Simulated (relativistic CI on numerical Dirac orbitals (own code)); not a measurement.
## Energy levels of Cm9+

Calculated at this level of theory: Dirac-Coulomb-Breit CI, KLI orbitals optimised for each configuration, model QED, unscaled Slater integrals (own radial code, finite nucleus).

Configuration list (outside the closed core [Xe] 4f14 5d10): 5f5.6s2.6p2, 5f3.6s2.6p4, 5f7.6s2, 5f4.6s.6p4, 5f3.6s2.6p3.7s, 5f3.6s2.6p2.7s2, 5f4.6s2.6p.7s2. The list is cut by size and lacks configurations that can hold low levels.

| No. | Configuration | Term | J | E (cm⁻¹) | % | Landé g | jj configuration (%) |
| --- | --- | --- | --- | --- | --- | --- | --- |
| 1 | 5f3.6s2.6p4 | 6H° | 5/2 | 0.0 | 55 | 0.440 | 5f5/2^3 6p3/2^2 (83) |
| 2 | 5f3.6s2.6p4 | 6H° | 7/2 | 3389.1 | 43 | 0.760 | 5f5/2^3 6p3/2^2 (69) |
| 3 | 5f3.6s2.6p4 | 6I° | 9/2 | 5124.9 | 32 | 0.891 | 5f5/2^3 6p3/2^2 (66) |
| 4 | 5f3.6s2.6p4 | 6I° | 11/2 | 7389.9 | 31 | 0.983 | 5f5/2^3 6p3/2^2 (63) |
| 5 | 5f3.6s2.6p4 | 6K° | 13/2 | 11006.1 | 21 | 1.040 | 5f5/2^3 6p3/2^2 (52) |
| 6 | 5f3.6s2.6p4 | 6F° | 3/2 | 17150.6 | 28 | 1.300 | 5f5/2^3 6p3/2^2 (60) |
| 7 | 5f3.6s2.6p4 | 6D° | 1/2 | 17249.8 | 44 | 2.054 | 5f5/2^3 6p3/2^2 (61) |
| 8 | 5f3.6s2.6p4 | 6K° | 15/2 | 17408.3 | 36 | 1.132 | 5f5/2^2 5f7/2 6p3/2^2 (73) |
| 9 | 5f3.6s2.6p4 | 4I° | 9/2 | 17545.9 | 46 | 0.907 | 5f5/2^2 5f7/2 6p3/2^2 (51) |
| 10 | 5f3.6s2.6p4 | 6I° | 13/2 | 18031.2 | 23 | 1.039 | 5f5/2^2 5f7/2 6p3/2^2 (53) |
| 11 | 5f3.6s2.6p4 | 4D° | 5/2 | 18118.4 | 18 | 1.238 | 5f5/2^3 6p3/2^2 (65) |
| 12 | 5f3.6s2.6p4 | 6H° | 11/2 | 18741.7 | 18 | 1.036 | 5f5/2^2 5f7/2 6p3/2^2 (61) |
| 13 | 5f3.6s2.6p4 | 4H° | 7/2 | 20088.1 | 38 | 0.830 | 5f5/2^2 5f7/2 6p3/2^2 (82) |
| 14 | 5f3.6s2.6p4 | 4F° | 3/2 | 22439.5 | 28 | 0.920 | 5f5/2^3 6p3/2^2 (57) |
| 15 | 5f3.6s2.6p4 | 6K° | 17/2 | 23822.9 | 50 | 1.188 | 5f5/2 5f7/2^2 6p3/2^2 (64) |
| 16 | 5f3.6s2.6p4 | 4G° | 7/2 | 23926.2 | 15 | 1.155 | 5f5/2^3 6p3/2^2 (48) |
| 17 | 5f3.6s2.6p4 | 2H° | 9/2 | 24274.2 | 19 | 1.021 | 5f5/2^2 5f7/2 6p3/2^2 (46) |
| 18 | 5f3.6s2.6p4 | 6F° | 5/2 | 24352.5 | 29 | 1.041 | 5f5/2^2 5f7/2 6p3/2^2 (44) |
| 19 | 5f3.6s2.6p4 | 6F° | 1/2 | 24486.3 | 53 | 0.223 | 5f5/2^2 5f7/2 6p3/2^2 (52) |
| 20 | 5f3.6s2.6p4 | 4K° | 15/2 | 25155.4 | 36 | 1.112 | 5f5/2^2 5f7/2 6p3/2^2 (66) |
| 21 | 5f3.6s2.6p4 | 4D° | 7/2 | 25851.4 | 22 | 1.335 | 5f5/2^2 5f7/2 6p3/2^2 (75) |
| 22 | 5f3.6s2.6p4 | 6F° | 7/2 | 26780.3 | 26 | 1.223 | 5f5/2^2 5f7/2 6p3/2^2 (68) |
| 23 | 5f3.6s2.6p4 | 6G° | 9/2 | 26977.4 | 22 | 1.219 | 5f5/2^2 5f7/2 6p3/2^2 (73) |
| 24 | 5f3.6s2.6p4 | 6D° | 5/2 | 27271.1 | 20 | 1.114 | 5f5/2^2 5f7/2 6p3/2^2 (84) |
| 25 | 5f3.6s2.6p4 | 4I° | 11/2 | 27288.2 | 17 | 1.166 | 5f5/2^2 5f7/2 6p3/2^2 (78) |
| 26 | 5f3.6s2.6p4 | 4H° | 13/2 | 28141.0 | 29 | 1.186 | 5f5/2^2 5f7/2 6p3/2^2 (83) |
| 27 | 5f3.6s2.6p4 | 4I° | 11/2 | 28940.5 | 22 | 1.135 | 5f5/2^2 5f7/2 6p3/2^2 (67) |
| 28 | 5f3.6s2.6p4 | 6K° | 19/2 | 30114.2 | 65 | 1.222 | 5f5/2 5f7/2^2 6p3/2^2 (49) |
| 29 | 5f3.6s2.6p4 | 6P° | 7/2 | 30275.5 | 23 | 1.292 | 5f5/2^2 5f7/2 6p3/2^2 (63) |
| 30 | 5f3.6s2.6p4 | 4I° | 9/2 | 30806.6 | 26 | 0.948 | 5f5/2^2 5f7/2 6p3/2^2 (71) |
| 31 | 5f3.6s2.6p4 | 4K° | 17/2 | 31669.5 | 52 | 1.163 | 5f5/2 5f7/2^2 6p3/2^2 (48) |
| 32 | 5f3.6s2.6p4 | 4D° | 3/2 | 31843.7 | 17 | 1.182 | 5f5/2^2 5f7/2 6p3/2^2 (70) |
| 33 | 5f3.6s2.6p4 | 4I° | 13/2 | 32382.4 | 28 | 1.123 | 5f5/2 5f7/2^2 6p3/2^2 (54) |
| 34 | 5f3.6s2.6p4 | 4H° | 9/2 | 32657.2 | 27 | 1.061 | 5f5/2^2 5f7/2 6p3/2^2 (66) |
| 35 | 5f3.6s2.6p4 | 4P° | 5/2 | 32995.8 | 32 | 1.333 | 5f5/2^2 5f7/2 6p3/2^2 (75) |
| 36 | 5f3.6s2.6p4 | 4G° | 5/2 | 34835.1 | 38 | 0.847 | 5f5/2^2 5f7/2 6p3/2^2 (69) |
| 37 | 5f3.6s2.6p4 | 6F° | 9/2 | 35224.5 | 18 | 1.175 | 5f5/2^2 5f7/2 6p3/2^2 (51) |
| 38 | 5f3.6s2.6p4 | 2P° | 1/2 | 35439.3 | 27 | 1.821 | 5f5/2^2 5f7/2 6p3/2^2 (55) |
| 39 | 5f3.6s2.6p4 | 4G° | 11/2 | 35871.2 | 19 | 1.120 | 5f5/2^2 5f7/2 6p3/2^2 (66) |
| 40 | 5f3.6s2.6p4 | 4F° | 3/2 | 36492.4 | 19 | 1.343 | 5f5/2^2 5f7/2 6p3/2^2 (75) |
| 41 | 5f3.6s2.6p4 | 4H° | 11/2 | 36648.7 | 23 | 1.106 | 5f5/2^2 5f7/2 6p3/2^2 (54) |
| 42 | 5f3.6s2.6p4 | 6G° | 13/2 | 36742.0 | 30 | 1.208 | 5f5/2 5f7/2^2 6p3/2^2 (70) |
| 43 | 5f3.6s2.6p4 | 6H° | 15/2 | 37028.6 | 45 | 1.236 | 5f5/2 5f7/2^2 6p3/2^2 (58) |
| 44 | 5f3.6s2.6p4 | 4G° | 7/2 | 37843.8 | 21 | 1.065 | 5f5/2^2 5f7/2 6p3/2^2 (48) |
| 45 | 5f3.6s2.6p4 | 4G° | 7/2 | 38055.8 | 24 | 1.118 | 5f5/2^2 5f7/2 6p3/2^2 (49) |

Energies count from the lowest computed level; ° marks odd parity. Filled j subshells are mostly left out of the jj labels.

The mean weight of the leading LS term, summed over parents, in these 45 levels is 30 %, and that of the leading jj configuration (from the same eigenvectors) 63 %, so jj coupling describes them better and the LS labels are nominal.

At this charge energies of transitions that change n are usually good to better than 1 %, and those within a shell (Δn = 0) to a few per cent. Terms inside the open d or f shell come out 10 to 20 % too wide with unscaled integrals. Levels and lines within the n = 5 or 6 shells can be off by up to 10 % or somewhat more, and those that change n by about 2 %, since core polarisation is missing. The computed lowest level isn't the tabulated ground level, which NIST ASD gives as 5f5 6p2 °.

LS names give the leading component of a level, which can be under half, so a name can repeat, a term be missing and a line seem to break the LS rules.

Timing: the calculation behind this took 20 s of wall time on one thread (processor not recorded).
